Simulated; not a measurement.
Values are calculated unless marked as measured or tabulated.
All-electron atom: the rhenium ion Re3+ in [Xe] 4f14 5d4. Code: a radial shooting solver on a logarithmic mesh with Libxc functionals. Model: scalar-relativistic Kohn-Sham, SOGGA, spin-polarised, spherical densities, finite nucleus; open shells are filled with parallel spins first (spin-orbit coupling, left out, can overturn this in heavy ions); Fermi nuclear charge, rms radius 5.3698 fm.

Unscreened Slater integrals over Kohn-Sham orbitals (hartree). They are taken over the spin-up orbitals.

integral,value
"F0(5d,5d)",0.54117
"F2(5d,5d)",0.28418
"F4(5d,5d)",0.18856
"F0(5d,4f)",0.69504
"F2(5d,4f)",0.16276
"F4(5d,4f)",0.076461
"G1(5d,4f)",0.060445
"G3(5d,4f)",0.053667
"G5(5d,4f)",0.042075
"F0(5d,5p)",0.61777
"F2(5d,5p)",0.30453
"G1(5d,5p)",0.36263
"G3(5d,5p)",0.22442
"F0(5d,5s)",0.64269
"G2(5d,5s)",0.23241
"F0(4f,4f)",1.5835
"F2(4f,4f)",0.76905
"F4(4f,4f)",0.48593
"F6(4f,4f)",0.35059
"F0(4f,5p)",0.91757
"F2(4f,5p)",0.29118
"G2(4f,5p)",0.12481
"G4(4f,5p)",0.10158
"F0(4f,5s)",1.0334
"G3(4f,5s)",0.15819
"F0(5p,5p)",0.74935
"F2(5p,5p)",0.40468
"F0(5p,5s)",0.80052
"G1(5p,5s)",0.53411
"F0(5s,5s)",0.86741

Derived for the open shells (J is the average intra-shell exchange parameter used in DFT+U). 5d: Racah B = F2/49 - 5 F4/441 = 0.003662 hartree, C = 35 F4/441 = 0.01497 hartree, C/B = 4.09, F4/F2 = 0.664, J = (F2 + F4)/14 = 0.03377 hartree.

Timing: the run behind this took 0.22 s of wall time on one thread (processor not recorded).
